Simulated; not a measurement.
Results of a calculation; reference values are marked as such.
All-electron atom: the nitrogen ion N2+ in [He] 2s2 2p1 (the NIST ground configuration). Level of theory: scalar-relativistic Kohn-Sham, HCTH/407, spin-polarised, spherical densities, point nucleus; open shells are filled with parallel spins first (a radial shooting solver on a logarithmic mesh with Libxc functionals).

Normalised radial functions P(r) = r R(r), r in bohr:

```
   r/bohr * 2s up, o 2s down, + 2p up (the largest magnitude, 0.963, reaches the edge; | marks zero, & curves that meet)
  0.01465                             +  &
   0.0179                             +   &
  0.02204                             +    &
  0.02691                             +     &
  0.03287                             +     o*
  0.04047                             |+      &
  0.04943                             |+       &
  0.06086                             |+        &
  0.07434                             | +        &
   0.0908                             | +        o*
   0.1118                             |  +        &
   0.1365                             |   +       &
   0.1681                             |     +    &
   0.2053                             |       +&
   0.2508                             |    o*   +
   0.3088                             |&           +
   0.3771                        &    |               +
   0.4643                 *o          |                  +
   0.5672           &                 |                     +
   0.6927     *o                      |                        +
   0.8529  *o                         |                         +
    1.042  &                          |                        +
    1.283     &                       |                     +
    1.567          &                  |                +
    1.913                o*           |           +
    2.356                     o*      |       +
    2.877                         o*  |   +
    3.543                            &| +
    4.327                             &+
```

2s up: eigenvalue -50.737 eV, 1 radial node at r = 0.317 bohr, <r> = 1.16 bohr, 90 % of the charge inside 1.80 bohr. 2s down: eigenvalue -47.937 eV, 1 radial node at r = 0.316 bohr, <r> = 1.19 bohr, 90 % of the charge inside 1.86 bohr. 2p up: eigenvalue -38.892 eV, 0 radial nodes, <r> = 1.12 bohr, 90 % of the charge inside 1.84 bohr.

Run time: the run behind this took 0.11 s on one thread (processor not recorded).
